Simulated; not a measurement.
## Nudged elastic band run: H₅C₁₀Cl

Input:

```yaml
crystal:
  lattice:
    - [5.048742, 0.0, 0.0]
    - [0.0, 5.048742, 0.0]
    - [0.0, 0.0, 16.835561]
  atoms:
    - { symbol: H, position: [0.4277868, 0.0, 0.0593981] }
    - { symbol: H, position: [0.0722132, 0.0, 0.0593981] }
    - { symbol: H, position: [0.9277868, 0.0, 0.0593981] }
    - { symbol: H, position: [0.5722132, 0.0, 0.0593981] }
    - { symbol: H, position: [0.4277868, 0.5, 0.0593981] }
    - { symbol: H, position: [0.0722132, 0.5, 0.0593981] }
    - { symbol: H, position: [0.9277868, 0.5, 0.0593981] }
    - { symbol: H, position: [0.5722132, 0.5, 0.0593981] }
    - { symbol: C, position: [0.25, 0.0, 0.097098] }
    - { symbol: C, position: [0.75, 0.0, 0.097098] }
    - { symbol: C, position: [0.25, 0.5, 0.097098] }
    - { symbol: C, position: [0.75, 0.5, 0.097098] }
    - { symbol: C, position: [0.25, 0.25, 0.1501108] }
    - { symbol: C, position: [0.75, 0.25, 0.1501108] }
    - { symbol: C, position: [0.25, 0.75, 0.1501108] }
    - { symbol: C, position: [0.75, 0.75, 0.1501108] }
    - { symbol: C, position: [-0.00412935, 0.25016748, 0.1982439] }
    - { symbol: C, position: [0.50411948, 0.25017599, 0.19824248] }
    - { symbol: C, position: [-1.91e-05, 0.7499496, 0.20784599] }
    - { symbol: C, position: [0.50002029, 0.74994707, 0.20784964] }
    - { symbol: C, position: [-0.00198376, 0.01641466, 0.25745985] }
    - { symbol: C, position: [0.50196997, 0.01641387, 0.25746558] }
    - { symbol: C, position: [-0.00258863, 0.48373964, 0.25737887] }
    - { symbol: C, position: [0.50258571, 0.48373831, 0.25737979] }
    - { symbol: C, position: [0.25000135, 0.11309129, 0.29694871] }
    - { symbol: C, position: [0.74998227, 0.09200466, 0.30567451] }
    - { symbol: C, position: [0.24999503, 0.3879049, 0.29657856] }
    - { symbol: C, position: [0.74998918, 0.41155928, 0.30560114] }
    - { symbol: H, position: [0.24947611, 0.32656044, 0.43889446] }
    - { symbol: H, position: [0.74998625, 0.49168687, 0.3661213] }
    - { symbol: Cl, position: [-0.25000295, -0.0312407, 0.40464697] }
    - { symbol: Cl, position: [0.25042241, 0.46267299, 0.50490243] }
basis:
  ecutwfc: 420.0
kpoints:
  mp_grid: { grid: [2, 2, 1] }
hamiltonian:
  xc: pbesol
  pseudopotentials: { kind: paw, paw: { folder: soft_1 } }
scf:
  occupations: { method: gaussian, width: 0.05 }
  lower_state_search: "off"
neb:
  images: 7
  f_tol: 0.03
  initial_path: idpp
  max_iterations: 26
  optimiser: lbfgs
  constraints: [{ sites: [0, 1, 2, 3, 4, 5, 6, 7, 8, 9, 10, 11, 12, 13, 14, 15] }]
  final_atoms:
    - { symbol: H, position: [0.42778688, 0.0, 0.05939808] }
    - { symbol: H, position: [0.07221316, 0.0, 0.05939808] }
    - { symbol: H, position: [0.92778692, 0.0, 0.05939808] }
    - { symbol: H, position: [0.5722132, 0.0, 0.05939808] }
    - { symbol: H, position: [0.42778688, 0.50000004, 0.05939808] }
    - { symbol: H, position: [0.07221316, 0.50000004, 0.05939808] }
    - { symbol: H, position: [0.92778692, 0.50000004, 0.05939808] }
    - { symbol: H, position: [0.5722132, 0.50000004, 0.05939808] }
    - { symbol: C, position: [0.25000002, 0.0, 0.09709804] }
    - { symbol: C, position: [0.75000006, 0.0, 0.09709804] }
    - { symbol: C, position: [0.25000002, 0.50000004, 0.09709804] }
    - { symbol: C, position: [0.75000006, 0.50000004, 0.09709804] }
    - { symbol: C, position: [0.25000002, 0.25000002, 0.15011083] }
    - { symbol: C, position: [0.75000006, 0.25000002, 0.15011083] }
    - { symbol: C, position: [0.25000002, 0.75000006, 0.15011083] }
    - { symbol: C, position: [0.75000006, 0.75000006, 0.15011083] }
    - { symbol: C, position: [0.00413229, 0.25014755, 0.1982411] }
    - { symbol: C, position: [0.49588432, 0.25015918, 0.19823732] }
    - { symbol: C, position: [1.438e-05, 0.7499376, 0.20784369] }
    - { symbol: C, position: [0.49998734, 0.74994893, 0.20784182] }
    - { symbol: C, position: [0.0019713, 0.01641031, 0.25746253] }
    - { symbol: C, position: [0.49803099, 0.01642695, 0.25745215] }
    - { symbol: C, position: [0.00259304, 0.48373695, 0.25736987] }
    - { symbol: C, position: [0.49741685, 0.4837489, 0.2573704] }
    - { symbol: C, position: [0.24999889, 0.09198661, 0.30565754] }
    - { symbol: C, position: [0.74999641, 0.11304084, 0.29695886] }
    - { symbol: C, position: [0.24999737, 0.41155532, 0.30559135] }
    - { symbol: C, position: [0.75000114, 0.38785209, 0.2965355] }
    - { symbol: H, position: [0.24998641, 0.49168596, 0.36610519] }
    - { symbol: H, position: [0.75017788, 0.32666099, 0.43896893] }
    - { symbol: Cl, position: [0.25011014, -0.03121813, 0.40464888] }
    - { symbol: Cl, position: [0.75055932, 0.46200987, 0.505056] }
  order_check: true
```

Command:

```bash
$ dft run input.yaml --threads 1 --pin off --max-ram 3072MiB --backend cpu --events-out ev --progress --plain --runs-dir out
```

Output, in part (warnings, iteration lines):

```
NEB end point (image 8): max|allowed force component| = 1.857e-2 eV/Å (the criterion of neb.relax_end_points is 1.000e-2)
NEB iter   1: max|band force component| = 4.959e0 eV/Å  barrier→ = 5.8942 eV  barrier← = 5.8941 eV  Δτ_max = 0.0720 Å  (101 SCF iters)
NEB iter   2: max|band force component| = 3.402e0 eV/Å  barrier→ = 5.2230 eV  barrier← = 5.2229 eV  Δτ_max = 0.2000 Å  (61 SCF iters)
NEB iter   3: max|band force component| = 8.387e0 eV/Å  barrier→ = 3.3791 eV  barrier← = 3.3791 eV  Δτ_max = 0.1243 Å  (69 SCF iters)
NEB iter   4: max|band force component| = 2.951e0 eV/Å  barrier→ = 2.9317 eV  barrier← = 2.9317 eV  Δτ_max = 0.0409 Å  (56 SCF iters)
NEB iter   5: max|band force component| = 2.687e0 eV/Å  barrier→ = 2.6075 eV  barrier← = 2.6075 eV  Δτ_max = 0.2000 Å  (52 SCF iters)
NEB iter   6: max|band force component| = 3.126e0 eV/Å  barrier→ = 1.9723 eV  barrier← = 1.9723 eV  Δτ_max = 0.0454 Å  (60 SCF iters)
NEB iter   7: max|band force component| = 1.445e0 eV/Å  barrier→ = 1.7787 eV  barrier← = 1.7786 eV  Δτ_max = 0.0511 Å  (49 SCF iters)
NEB iter   8: max|band force component| = 1.290e0 eV/Å  barrier→ = 1.6920 eV  barrier← = 1.6920 eV  Δτ_max = 0.1712 Å  (50 SCF iters)
[... lines left out ...]
Error: NEB band did not converge after 26 iterations: max|band force component| = 1.70e-1 eV/Å (threshold 3.0e-2); raise `neb.max_iterations` in a new run, which can start from the last band evaluated (`neb.initial_path`, with `crystal.atoms` and `neb.final_atoms` set to its first and last images), …
```

It did not converge within its limit. The band didn't meet its force threshold, so its energies are provisional: the largest band force was still 0.17 eV/Å, and over the last iterations the top moved between 1.16 and 1.17 eV. Limits of this set-up: coarse k mesh, thin slab, slab without dipole correction, no dispersion correction for a molecule that may bind weakly, PAW files made for another functional.

Final band (atoms are numbered from 1 in the order of the input):

```
image  path coordinate (Å)  energy (eV)  C26–Cl31 (Å)  C28–H30 (Å)  H29–Cl32 (Å)
    0                 0.00         0.00          1.78         1.10          1.31
    1                 0.68         0.03          1.78         1.10          1.32
    2                 1.37         0.20          1.78         1.10          1.37
    3                 2.07         0.69          1.81         1.10          1.96
    4                 2.78         1.16          2.08         1.11          2.23
    5                 3.48         0.69          2.66         1.17          2.36
    6                 4.18         0.20          2.97         1.76          2.57
    7                 4.88         0.03          3.12         2.17          2.99
    8                 5.55         0.00          3.19         2.42          3.44
```

Run time: 22 min on 1 thread of Arm Neoverse V1, with other jobs on the host, peak memory 1.1 GiB.
